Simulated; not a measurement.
`FC([SiH3])(Cl)Br` → `C[Si](F)(Cl)Br`  (isomerisation)

Computed with an electronic-structure code on PBE0-D4/def2-TZVP structures; ΔE is electronic, products minus reactants. CCSD(T)/CBS is the MP2 limit (def2-TZVPP, def2-QZVPP) plus CCSD(T) − MP2 in def2-TZVPP, frozen cores. Functionals use def2-TZVPP. For Br outer-core shells are correlated without core-valence functions, which leaves a few kJ/mol of doubt a bond. Scalar relativity is left out up to krypton.

`FC([SiH3])(Cl)Br`:

Z-matrix (Å, degrees):
```
C
Si 1 1.916
Cl 1 1.769 2 110.2
F 1 1.351 2 112.1 3 -120.6
Br 1 1.955 2 108.6 3 120.5
H 2 1.482 1 107.3 3 59.9
H 2 1.481 1 107.6 3 179.7
H 2 1.478 1 107.1 3 -60.0
```

`C[Si](F)(Cl)Br`:

Cartesian coordinates in Å:
```
C -0.289 -0.308 0.953
Si 0.233 0.322 -0.693
F 0.130 1.905 -0.730
Cl 2.168 -0.162 -1.093
Br -1.054 -0.450 -2.302
H 0.357 0.104 1.730
H -1.321 -0.014 1.155
H -0.223 -1.397 0.980
```

Task: Is it downhill or uphill in electronic energy at CCSD(T)/CBS, and by how much? (An estimate is asked.)

Result: Computed: Downhill: ΔE = -6.01 eV.

Task: What do these levels give: PBE, PBE0, SCS-MP2/def2-TZVPP, CCSD/def2-TZVPP, MP2/def2-QZVPP, HF/CBS(def2)? (Best estimate.)

Result: the program gave: PBE -5.62, PBE0 -5.88, SCS-MP2/def2-TZVPP -5.99, CCSD/def2-TZVPP -6.00, MP2/def2-QZVPP -6.18, HF/CBS(def2) -6.28 eV.

Largest T1 diagnostic among the species: 0.011.

From PBE to PBE0 (25 % exact exchange), in def2-TZVPP and without D4, ΔE moves by −0.27 eV. In def2-TZVPP, CCSD(T) changes the Hartree–Fock value by +0.34 eV (the triples alone add +0.09 eV) and MP2 changes it by +0.14 eV.

Wall-clock times of runs on species here (8 atoms): PBE0-D4/def2-TZVPP single point (2 runs), 3.9 to 4.2 s each; MP2/def2-QZVPP single point (2 runs), 22 to 30 s each; PBE0-D4/def2-TZVP relaxation (2 runs), 30 to 34 s each; PBE0-D4/def2-TZVP vibrational analysis, 2.5 min; CCSD(T)/def2-TZVPP single point (2 runs), 3.4 to 3.8 min each. They ran on 4 threads of Arm Neoverse V1 (where recorded). Some hosts were shared with other jobs. The program was a development build.
